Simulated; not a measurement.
BeMe(SeMe) (C₂H₆BeSe). Total charge 0; singlet. Geometry r2SCAN-D4/def2-SVP.

```xyz
10

Be    0.680    0.054    0.665
C     1.608   -1.340    0.714
H     2.234   -1.472   -0.188
H     0.998   -2.256    0.815
H     2.303   -1.338    1.575
Se   -0.451    1.751    0.618
C    -1.666    1.207   -0.851
H    -1.115    1.104   -1.794
H    -2.402    2.016   -0.949
H    -2.189    0.274   -0.606
```

The 6-31G sets use Cartesian d functions. LC-ωPBE has ω = 0.4 bohr⁻¹. B3LYP takes the VWN-RPA correlation.

(1) Estimate the orbital energies around the gap (eV) with HF/def2-TZVP, r2SCAN-D4/def2-TZVP, B3LYP-D4/6-31G, BHLYP-D4/def2-TZVP, LC-ωPBE/def2-TZVP.

Answers

(1) 
```csv
orbital,HF/def2-TZVP,r2SCAN-D4/def2-TZVP,B3LYP-D4/6-31G,BHLYP-D4/def2-TZVP,LC-ωPBE/def2-TZVP
HOMO−9,-24.81,-17.35,-18.26,-20.92,-22.21
HOMO−8,-22.31,-15.96,-16.94,-19.17,-20.65
HOMO−7,-15.94,-10.87,-11.75,-13.51,-15.03
HOMO−6,-15.90,-10.78,-11.68,-13.45,-14.95
HOMO−5,-14.46,-9.67,-10.47,-12.20,-13.78
HOMO−4,-14.43,-9.66,-10.46,-12.18,-13.76
HOMO−3,-12.62,-8.93,-9.56,-10.88,-12.50
HOMO−2,-12.10,-7.78,-8.47,-10.13,-11.80
HOMO−1,-10.62,-6.98,-7.55,-8.98,-10.58
HOMO,-9.03,-5.75,-6.25,-7.54,-9.22
LUMO,1.60,-1.29,-0.72,0.08,1.36
LUMO+1,2.18,-0.18,0.31,0.39,1.44
LUMO+2,2.99,-0.05,1.01,1.02,2.22
LUMO+3,4.29,0.85,1.57,2.22,3.59
LUMO+4,4.79,2.08,3.14,2.67,4.05
LUMO+5,5.15,2.44,3.83,3.25,4.50
```

Cost: 5 timed runs behind this (inputs of 10 atoms) took 1.3 to 3.5 s of wall time each (median 2.7 s), on 4 threads of AMD EPYC 7R43. Among them: B3LYP-D4/6-31G single point, 1.3 s; LC-wPBE/def2-TZVP single point, 2.7 s; BHLYP-D4/def2-TZVP single point, 3 s; r2SCAN-D4/def2-TZVP single point, 3.5 s. The times give a sense of scale, and aren't a controlled comparison. The hosts were shared, and the program was a development build.
